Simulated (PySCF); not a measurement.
CH8BPSi.
Atom-mapped SMILES: `[CH3:1][BH:2][PH:3][SiH3:4]` (hydrogens: H5, H6, H7 on C1; H8 on B2; H9 on P3; H10, H11, H12 on Si4)

Level: CAM-B3LYP/def2-SVPD in PySCF, non-relativistic, on one gas-phase PBE0-D3(BJ)/def2-SVP geometry that isn't relaxed in the solvent. The solvent is an IEF-PCM continuum (Bondi radii, 1.10 Å for H, scaled by 1.2). The model holds no explicit solvent molecules, cavitation or dispersion.

Gas phase at CAM-B3LYP/def2-SVPD: HOMO -8.45 eV, LUMO -0.29 eV, dipole 0.91 D.

Question: What does the continuum do to the energy, the frontier levels and the dipole at CAM-B3LYP/def2-SVPD in chloroform and dimethylsulfoxide?

Answer: 
| solvent | ε | E(solvent) − E(gas) (kcal/mol) | polarisation term (kcal/mol) | distortion of the solute (kcal/mol) | HOMO (eV) | LUMO (eV) | dipole (D) |
| --- | --- | --- | --- | --- | --- | --- | --- |
| chloroform | 4.711 | -0.80 | -0.91 | 0.11 | -8.40 | -0.19 | 1.20 |
| dimethylsulfoxide | 46.83 | -1.16 | -1.41 | 0.25 | -8.41 | -0.17 | 1.37 |

The polarisation term is half the interaction of the solute with the surface charges that it induces; the rest is the cost of distorting the solute's density. The sum is the electrostatic part of solvation alone. From chloroform to dimethylsulfoxide the lowering changes by a factor 1.45, Onsager's factor (ε − 1)/(2ε + 1) by 1.36 and ε itself by 9.9.

Question: How does the static polarisability (CAM-B3LYP/def2-SVPD, frozen core, with the continuum's full static response) change?

Answer: 
```tsv
medium	isotropic (au)	principal values (au)	⟨r²⟩ of the electrons (bohr²)
gas	86.0	71.1, 80.0, 106.8	747.9
chloroform	108.8	91.4, 104.3, 130.7	747.9
dimethylsulfoxide	120.7	103.6, 117.7, 140.8	747.9
```

The isotropic value in dimethylsulfoxide is 1.40 times the gas-phase one; no cavity-field correction is applied. ⟨r²⟩ is taken about the centre of nuclear charge.

Shape of the structure used: `[CH3:1][BH:2][PH:3][SiH3:4]`: C1–B2–P3–Si4 135°.

Cost: 3 timed runs behind this (TDDFT CAM-B3LYP/def2-SVPD; inputs of 12 atoms) took 16 to 20 s of wall time each, on one thread of Intel Xeon Platinum 8175M. The hosts were shared, so the times are rough.
